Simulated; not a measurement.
Values are calculated unless marked as measured or tabulated.
Kinetic energies: the exact non-interacting value of the Kohn-Sham orbitals and orbital-free approximations, as 100 (|E| - |E exact|)/|E exact|, negative where the magnitude is too small. Species: Ra [Rn] 7s2; Mn14+ [Ne] 3s1; La53+ [He] 2s2; H 1s1. Code: a radial shooting solver on a logarithmic mesh with Libxc functionals. Model: non-relativistic Kohn-Sham, exchange-only LDA, spin-polarised, spherical densities, point nucleus. Every spin shell is full or empty, so the densities are truly spherical. Functionals are evaluated on that one density, not self-consistently.

\begin{tabular}{lrrrr}
functional & Ra & Mn14+ & La53+ & H \\ \hline
exact (hartree) & 23079.5 & 1059.13 & 3966.81 & 0.457079 \\
Thomas-Fermi & -4.46 & -6.72 & -11.30 & -9.18 \\
von Weizsacker & -65.74 & -42.03 & -13.80 & 0.00 \\
TF + vW/9 & -0.66 & -0.28 & -1.72 & +1.93 \\
TF + vW/5 & +2.39 & +4.88 & +5.94 & +10.82 \\
LC94 & +0.04 & +0.40 & -1.65 & +1.50 \\
APBEK & +0.06 & +0.50 & -1.62 & +1.38 \\
revAPBEK & +0.19 & +0.83 & -0.88 & +2.27 \\
Pearson & -0.80 & -1.21 & -5.59 & -3.04 \\
LKT & +15.35 & +29.34 & +47.62 & +61.45 \\
PG1 & +11.95 & +23.84 & +40.59 & +53.99 \\
DePristo-Kress & -0.19 & +0.37 & -2.76 & +1.91 \\
Ernzerhof & -0.46 & +0.42 & +0.18 & +5.58 \\
\end{tabular}

Cost: 4 timed runs behind this took 0.05 to 0.3 s of wall time each, on one thread (processor not recorded).
